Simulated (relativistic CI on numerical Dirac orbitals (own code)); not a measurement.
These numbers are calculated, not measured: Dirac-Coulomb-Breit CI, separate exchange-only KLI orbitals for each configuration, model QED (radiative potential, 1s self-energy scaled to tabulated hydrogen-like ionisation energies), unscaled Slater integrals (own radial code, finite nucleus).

Configurations in the expansion (outside the closed core 1s2): 2s, 2p, 3s, 3p, 3d, 4s, 4p, 4d, 4f, 5s, 5p, 5d, 5f, 5g, 6s, 6p, 6d. Levels of other configurations are missing.

At this charge energies of transitions that change n are usually good to better than 1 %, and those within a shell (Δn = 0) to a few per cent.

Outline of the computed level scheme of Lr CI. Lowest level of each configuration: 2s 2S_1/2 at 0.0 eV; 2p 2P°_1/2 at 330.7 eV; 3s 2S_1/2 at 25237.9 eV; 3p 2P°_1/2 at 25318.5 eV; 3d 2D_3/2 at 27542.8 eV; 4s 2S_1/2 at 33692.2 eV; 4p 2P°_1/2 at 33723.1 eV; 4d 2D_3/2 at 34646.7 eV; 4f 2F°_5/2 at 34866.0 eV.

Some strong electric-dipole decays among the lowest 15 levels: 3d 2D_3/2 → 2p 2P°_1/2 (7.0e+15 s⁻¹); 3d 2D_5/2 → 2p 2P°_3/2 (6.6e+15 s⁻¹); 3p 2P°_1/2 → 2s 2S_1/2 (3.8e+15 s⁻¹); 4d 2D_3/2 → 2p 2P°_1/2 (2.6e+15 s⁻¹); 4d 2D_5/2 → 2p 2P°_3/2 (2.2e+15 s⁻¹); 4p 2P°_1/2 → 2s 2S_1/2 (1.5e+15 s⁻¹); 3s 2S_1/2 → 2p 2P°_3/2 (1.5e+15 s⁻¹); 4f 2F°_5/2 → 3d 2D_3/2 (1.4e+15 s⁻¹).

Timing: the calculation behind this took 0.89 s of wall time on one thread (processor not recorded).
